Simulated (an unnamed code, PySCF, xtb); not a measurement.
Reaction R1 + R2 → P1, each structure at its B3LYP-D3(BJ)/def2-TZVP stationary point, reached from a drawn start (curvature not checked).
R1: BrH3Si (SMILES [SiH3]Br), charge 0, multiplicity 1.
P1, BrH6NSi (SMILES Br.N[SiH3]) (charge 0, multiplicity 1):
```xyz
9

Si     1.011     0.503     0.321
Br    -3.059    -0.117     0.553
H      2.432     0.414    -0.098
H      0.528     1.881     0.106
H      0.898     0.103     1.738
N     -0.053    -0.555    -0.591
H     -0.160    -0.354    -1.577
H      0.087    -1.552    -0.476
H     -1.684    -0.324     0.024
```
R2, NH3 (SMILES N) (charge 0, multiplicity 1):
```xyz
4

N      0.00000    -0.00002     0.27907
H      0.00000     0.94280    -0.09306
H      0.81651    -0.47144    -0.09305
H     -0.81651    -0.47144    -0.09305
```

P less R. No zero-point or thermal terms; no spin–orbit coupling. One arrangement of each flexible species, with no search for the lowest. No counterpoise correction.

Correlated levels freeze the cores. In cc and def2 sets filled d and f shells under p-block atoms count as core. CBS(a, b) extrapolates the correlation energy as X⁻³ and adds the Hartree–Fock energy of set b.

Run with the unnamed code with Gaussian orbitals; PySCF for the D3/D4 terms; xtb for the GFN methods. Each number belongs to the level named beside it.

```json
[
 {"level": "GFN2-xTB", "reaction energy (kcal/mol)": "3.60"},
 {"level": "HF/def2-TZVPPD", "reaction energy (kcal/mol)": "11.79"},
 {"level": "BLYP/def2-TZVPPD", "reaction energy (kcal/mol)": "6.40"},
 {"level": "BLYP-D3(BJ)/def2-TZVPPD", "reaction energy (kcal/mol)": "3.60"},
 {"level": "revPBE-D3(BJ)/def2-TZVPPD", "reaction energy (kcal/mol)": "4.79"},
 {"level": "B3LYP/def2-TZVPPD", "reaction energy (kcal/mol)": "6.51"},
 {"level": "PBE0-D3(BJ)/def2-TZVPPD", "reaction energy (kcal/mol)": "4.89"},
 {"level": "CAM-B3LYP-D3(BJ)/def2-TZVPPD", "reaction energy (kcal/mol)": "(withheld)"},
 {"level": "CCSD(T)/CBS(def2-TZVPPD, def2-QZVPPD)", "reaction energy (kcal/mol)": "(withheld)"}
]
```

Q: What belongs in the gaps?

A: 
- CAM-B3LYP-D3(BJ)/def2-TZVPPD, reaction energy (kcal/mol): 3.97
- CCSD(T)/CBS(def2-TZVPPD, def2-QZVPPD), reaction energy (kcal/mol): 6.35
